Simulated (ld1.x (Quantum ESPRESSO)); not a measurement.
## Pseudopotential generation for Co: PAW, revPBE, scalar-relativistic.

cobalt, PAW, made with ld1.x (Quantum ESPRESSO) 7.5 (revPBE, scalar-relativistic). Core [Ar], reference 3d7 4s1.5 4p0 (charge +0.5). Waves: 4s (bound): rcut 1.55, rcutus 1.85 bohr; 4s channel at -0.25 Ry: rcut 1.55, rcutus 1.85 bohr; 4p (bound, empty): rcut 2.05, rcutus 2.65 bohr; 4p channel at 0.85 Ry: rcut 2.05, rcutus 2.65 bohr; 3d (bound): rcut 1.35, rcutus 1.90 bohr; 3d channel at -0.05 Ry: rcut 1.35, rcutus 1.90 bohr. Local part: all-electron potential smoothed inside 1.80 bohr (lloc = -1). Core correction: Bessel-smoothed model core inside 1.30 bohr. Augmentation charge: BG, radius 1.00 bohr.

All-electron outer shells of the reference configuration (revPBE, scalar-relativistic, ld1.x):

```json
{"shell": "3p", "level (eV)": "-69.83", "outermost node (bohr)": "0.28", "outermost maximum (bohr)": "0.68"}
{"shell": "3d", "level (eV)": "-12.32", "outermost node (bohr)": "–", "outermost maximum (bohr)": "0.67"}
{"shell": "4s", "level (eV)": "-8.89", "outermost node (bohr)": "0.96", "outermost maximum (bohr)": "2.26"}
{"shell": "4p", "level (eV)": "-4.15", "outermost node (bohr)": "1.05", "outermost maximum (bohr)": "2.94"}
```

Problem. Is a potential produced?

Solution. No. ld1.x (Quantum ESPRESSO) 7.5 stopped with "run_pseudo: Errors in PS-KS equation": the pseudo-atom solver did not find the valence states with the expected number of nodes, which is the usual sign of a ghost state. Before that it printed "Warning: n=1, l=0 expected 0 nodes, found 1".

Cost: the calculation behind this lasted 0.59 s of wall time on one thread (processor not recorded).
